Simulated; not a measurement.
Reactions of `COC=N`.

Program: an electronic-structure code. Geometries: PBE0-D4/def2-TZVP. ΔE: electronic, gas phase. CBS: MP2 limit from def2 TZ/QZ plus the TZ coupled-cluster correction, frozen cores. This one scheme is used for every species. DFT in def2-TZVPP. For Se outer-core shells are correlated without core-valence functions, which leaves a few kJ/mol of doubt a bond. Scalar relativity is left out up to krypton. One conformer a species, not always the lowest.

| reaction | RPA@PBE/def2-TZVPP (kcal/mol) | revPBE-D4 (kcal/mol) | MP2/CBS(def2) (kcal/mol) |
| --- | --- | --- | --- |
| `COC=N` + `COB(O)OC` → `COB(OC)OC` + `N=CO` | 2.3 | 2.3 | 3.1 |
| `COC=N` + `C#CO` → `C#COC=N` + CH₃OH | 6.8 | 6.9 | 6.9 |
| `COC=N` + `FB(F)[SeH]` → `C[Se]B(F)F` + `N=CO` | -8.8 | -10.2 | -11.4 |
| `COC=N` + CH₃SH → `CSC=N` + CH₃OH | 4.1 | 1.1 | 1.0 |

Give the CCSD(T)/CBS values in the same order. (An estimate is asked.)

The program gave: 2.7, 6.9, -10.1, 2.3 kcal/mol.

Largest T1 diagnostic: 0.015, for `C#COC=N`.

Wall times of runs on species here: PBE0-D4/def2-TZVP vibrational analysis (11 runs), 7.5 s to 3.2 min each. They ran on 2 to 4 threads of various AMD EPYC, Arm Neoverse and Intel Xeon processors (where recorded), plus one NVIDIA H100 GPU for one of the runs. Some shared hosts and GPUs; development build.
